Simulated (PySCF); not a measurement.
Start geometry of Ag(dadH)Br2 (`[Br][Ag]1([Br])<-[NH]=CC=[NH]->1`) [radical] from a GFN2-xTB structure with every atom displaced at random (by about 0.03 Å) (Å):
```
atom  x, y, z in Å
Ag1   -1.0728   -1.2065    0.0171
N2     1.0783   -0.8213    0.1824
C3     1.3682    0.3983   -0.0729
C4     0.5091    1.4321    0.0205
N5    -0.8122    1.0732   -0.2354
H6     1.8236   -1.4842    0.0843
H7     2.4714    0.7094   -0.2990
H8     0.7661    2.4548    0.2708
H9    -1.4990    1.8516   -0.0475
Br10  -3.5848   -0.9101    0.0618
Br11  -0.9498   -3.5829    0.0488
```

Question: What comes out of this run: PySCF, PBE0-D3(BJ)/def2-SVP geometry optimisation, gas phase, def2 core potentials past Kr?

Answer: 
```
atom  x, y, z in Å
Ag1   -1.145   -1.189    0.029
N2     1.121   -0.789    0.128
C3     1.475    0.421   -0.021
C4     0.409    1.458   -0.019
N5    -0.793    1.066   -0.124
H6     1.866   -1.488    0.101
H7     2.520    0.744   -0.145
H8     0.705    2.514    0.068
H9    -1.516    1.788   -0.096
Br10  -3.599   -0.968    0.323
Br11  -0.944   -3.643   -0.213
```

The energy falls by 90.4 kJ/mol over 12 energy and gradient evaluations, the largest force component goes from 0.1678 to 2.1e-04 Eh/bohr, and the atoms move by 0.154 Å rms after alignment. The bond that changes most is C3–C4 (both ends carbon bonded to C, N and H), which lengthens by 0.140 Å. Bonds longer at the end by more than 0.005 Å: 5 of 11; shorter: 6. Among the angles that change most is C3–C4–H8, from 126.1° to 118.5°. Among the dihedrals that turn most is Br10–Ag1–N5–H9, from 18° to -2°. Rotational constants go from 798.4, 737.2, 384.1 to 777.8, 713.5, 373.8 MHz. The orientation of the end geometry is arbitrary; only internal coordinates are fixed.

The run used 171 basis functions and 101 SCF cycles in all. The run took 10 min on one thread, Arm Neoverse V2 (aarch64), no GPU (shared host), and the process peaked at 1.0 GiB of memory.

Not checked by PBE0-D3(BJ)/def2-SVP frequencies. ⟨S²⟩ = 0.755 (exact for a doublet: 0.75).
